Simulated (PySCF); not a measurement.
From one molecule to another.

First species: 1-bromo-2,2-difluoroethylene, C2HBrF2.
Atom-mapped SMILES: `[F:1][C:2]([F:3])=[CH:4][Br:5]` (hydrogens: H6 on C4)

Second species: RuCp(CO)2(SCN), C8H5NO2RuS (singlet state).
SMILES: `N#C[S][Ru+]1234(<-[C-]#[O+])(<-[C-]#[O+])<-[cH]5[cH]->1[cH]->2[cH-]->3[cH]->45`

Levels: PBE0/def2-SVPD for HOMO energy, LUMO energy, HOMO–LUMO gap and static isotropic polarisability; TDDFT PBE0/def2-SVPD for lowest singlet excitation; TDA PBE0/def2-SVPD for lowest triplet excitation (Tamm–Dancoff). Geometries: PBE0-D3(BJ)/def2-SVP. All species are isolated and taken at one optimised geometry (atoms past krypton carry core potentials, spin–orbit coupling is left out); the electronic structure was computed with PySCF and density fitting.

```csv
property,column X,column Y
HOMO energy,-7.42 eV,-6.61 eV
LUMO energy,-0.39 eV,-2.06 eV
HOMO–LUMO gap,7.03 eV,4.55 eV
lowest singlet excitation,5.43 eV,3.02 eV
lowest triplet excitation (Tamm–Dancoff),4.28 eV,2.66 eV
static isotropic polarisability,47.9 au,147.3 au
```

Task: Which column belongs to which species?

Result: Column X is the first species and column Y the second. The first has 6 atoms and 66 electrons, the second 18 and 136.

Task: How does each property change from the first species to the second?

Result: HOMO energy +0.81 eV; LUMO energy -1.67 eV; HOMO–LUMO gap -2.48 eV; lowest singlet excitation -2.41 eV; lowest triplet excitation (Tamm–Dancoff) -1.62 eV; static isotropic polarisability +99.4 au.

On the first: The vertical singlet–triplet gap S1 − T1 is 1.15 eV (TDDFT singlet less Tamm–Dancoff triplet; S1: HOMO→LUMO, weight 0.98; T1: HOMO→LUMO+1, weight 0.91). The principal polarisabilities are 35.3, 43.6 and 64.9 au; their mean is the isotropic value. The calculation is non-relativistic and has no spin–orbit coupling, an omission that weighs most on bromine.

On the second: The polarisability is 21.83 Å³ as a volume (1 au = 0.148185 Å³). The 10 singlets span 3.02 to 5.00 eV, and their oscillator strengths add up to 0.08. Atoms past krypton carry effective core potentials; spin–orbit coupling is left out.

Time and hardware: of two timed runs behind this (TDDFT PBE0/def2-SVPD; inputs of 6 to 18 atoms), the shorter needed 20 s of wall time and the longer 8.2 min, on one thread of Arm Neoverse V1 or Intel Xeon at 2.5 GHz. The hosts were shared with other jobs, which can slow a run.
